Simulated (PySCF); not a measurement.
**CH6HfO5Si**

CH6HfO5Si is a silylene (divalent Si1, bonded to 2 O), neutral, singlet. The structure, one conformer, was relaxed in the gas phase by PBE0-D3(BJ)/def2-SVP. No frequency run checks that it is a minimum.

SMILES: CO[Si][O][Hf]([OH])([OH])[OH]

```xyz
14

Si    1.409    2.183    0.285
O     2.229    1.181    1.337
C     2.049   -0.168    1.672
O     0.231    1.186   -0.340
Hf   -1.215    0.008   -0.976
O    -0.822   -1.776   -0.352
O    -2.873    0.629   -0.217
O    -1.253    0.058   -2.902
H     2.986   -0.722    1.498
H     1.799   -0.258    2.742
H     1.246   -0.645    1.085
H    -0.697   -2.691   -0.115
H    -3.723    0.889    0.130
H    -1.366    0.126   -3.847
```
Atom numbers follow the order of the file, from 1.

Shieldings: GIAO PBE0/pcSseg-1, def2-SVP on Hf; none for Hf. Shifts are against computed references at the same level: C TMS (σ 184.4 ppm), H TMS (σ 31.27 ppm), Si TMS (σ 352.0 ppm).

Problem. Give the isotropic shieldings and shifts of the distinct atoms.

Solution. 
```tsv
atoms	bonded to	σ (ppm)	δ (ppm)
Si1	2 O	305.0	47.0
O2	1 C + 1 Si	167.4	-
C3	1 O + 3 H	136.4	48.0
O4	1 Hf + 1 Si	-7.0	-
O6	1 Hf + 1 H	187.2	-
O7	1 Hf + 1 H	184.3	-
O8	1 Hf + 1 H	184.5	-
H9 H10 H11	1 C	27.34	3.93
H12	1 O	29.18	2.09
H13	1 O	29.00	2.26
H14	1 O	29.00	2.27
```

Values are those of this one static structure, with the three H of a rotating XH3 group averaged; atoms that internal rotation interchanges would show their mean in an NMR spectrum.

Problem. By PBE0/def2-SVP (TDDFT singlets, Tamm-Dancoff triplets), where does absorption start?

Solution. The lowest singlet lies at 5.06 eV (f 0.094), the lowest triplet at 3.07 eV.

Shieldings and excitations lack spin-orbit coupling, which matters at and next to atoms heavier than Zn. Atoms past Kr carry effective core potentials. Without diffuse functions high-lying states come out too high.

The 2 runs behind this took 50 s in all, one thread each of AMD EPYC 7R43 64-Core on a shared host, launched as `OMP_NUM_THREADS=1 python cluster_run.py task.json out`.
